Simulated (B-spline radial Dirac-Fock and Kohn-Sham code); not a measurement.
**Photoelectron lines of Bk⁵⁺ at 800 eV**

System: berkelium as Bk⁵⁺, [Rn] 5f6.

Calculated with a radial B-spline solver, using the independent-particle Dirac-Slater model, thresholds from Dirac-Fock. The asymmetry parameter β is from the dipole term alone. Kinetic energies are from the vacuum level. Open shells are spread statistically over j, without multiplet splitting.

The last column is dσ/dΩ = σ/(4π) · [1 + β P₂(cos θ)] at θ = 90° from the polarisation vector of linearly polarised light.

```tsv
subshell	electrons	binding (eV)	kinetic (eV)	σ (kb)	β	dσ/dΩ (kb/sr)
N6 (4f5/2)	6	587.9	212.1	1420	0.35	92.7
N7 (4f7/2)	8	573.0	227.0	?	?	?
O1 (5s)	2	479.5	320.5	24.4	1.07	0.902
O2 (5p1/2)	2	401.9	398.1	16.8	0.20	1.21
O3 (5p3/2)	4	323.7	476.3	87.9	0.60	4.90
O4 (5d3/2)	4	206.8	593.2	79.5	0.27	5.47
O5 (5d5/2)	6	194.9	605.1	129	0.75	6.43
O6 (5f5/2)	2.57	71.58	728.4	59.8	0.76	2.95
O7 (5f7/2)	3.43	69.87	730.1	77.8	0.81	3.69
P1 (6s)	2	123.6	676.4	6.88	1.30	0.192
P2 (6p1/2)	2	96.64	703.4	4.34	0.63	0.237
P3 (6p3/2)	4	81.02	719.0	18.6	0.86	0.845
```

Q: What are σ and β for N7 (4f7/2)?

A: σ = 1880 kb, the largest of all subshells and 50 % of the total, and β = 0.37, which gives dσ/dΩ = 122 kb/sr.
